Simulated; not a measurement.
Reactions of C₂H₆OSi, SMILES `OC=C[SiH3]`.

Program: an electronic-structure code. Geometries: PBE0-D4/def2-TZVP. ΔE: electronic, gas phase. CCSD(T)/CBS is the MP2 limit (def2-TZVPP, def2-QZVPP) plus CCSD(T) − MP2 in def2-TZVPP, frozen cores. This one scheme is used for every species. Double bonds are as drawn, so ΔE can hold a change between cis and trans. Functionals use def2-TZVPP. def2 core potentials past Kr. For Br, I outer-core shells are correlated without core-valence functions, which leaves a few kJ/mol of doubt a bond. Scalar relativity is left out up to krypton. Each species was taken in one conformer, which may not be the lowest.

| reaction | CCSD(T)/CBS(def2) (eV) |
| --- | --- |
| `O/C=C/[SiH3]` + HI → `[SiH3]/C=C/I` + H₂O | -0.18 |
| `O/C=C/[SiH3]` + H₂S → `[SiH3]/C=C\S` + H₂O | -0.13 |
| `O/C=C/[SiH3]` + `O[SiH](Br)O[SiH3]` → `O/C=C/[SiH2]O` + `[SiH3]O[SiH2]Br` | 0.27 |
| `O/C=C/[SiH3]` + CH₃OH → `CO/C=C/O` + SiH₄ | 0.91 |
| `O/C=C/[SiH3]` + `B[SiH2]Cl` → `[SiH3][SiH2]Cl` + `B/C=C/O` | ? |
| `O/C=C/[SiH3]` + `ClC1=CCB1` → `O/C=C/[SiH2]Cl` + `B1C=CC1` | -1.59 |
| `O/C=C/[SiH3]` + HI → `O/C=C\I` + SiH₄ | ? |

(1) Fill in the missing values. (Best estimate.)

Largest T1 diagnostic: 0.013, for `B/C=C/O`.

Results:

(1) The calculation gave: `O/C=C/[SiH3]` + `B[SiH2]Cl` → `[SiH3][SiH2]Cl` + `B/C=C/O`: -0.68 eV; `O/C=C/[SiH3]` + HI → `O/C=C\I` + SiH₄: +0.42 eV.

Wall times of runs on species here (2 to 11 atoms): PBE0-D4/def2-TZVPP single point (19 runs), 0.2 to 4.7 s each on 2 to 4 threads; PBE0-D4/def2-TZVP vibrational analysis (14 runs), 0.8 s to 3.2 min each on 2 to 4 threads, plus one NVIDIA H100 GPU for one of the runs. They ran on various AMD EPYC, Arm Neoverse and Intel Xeon processors (where recorded). Some hosts and some GPUs were shared with other jobs. The program was a development build.
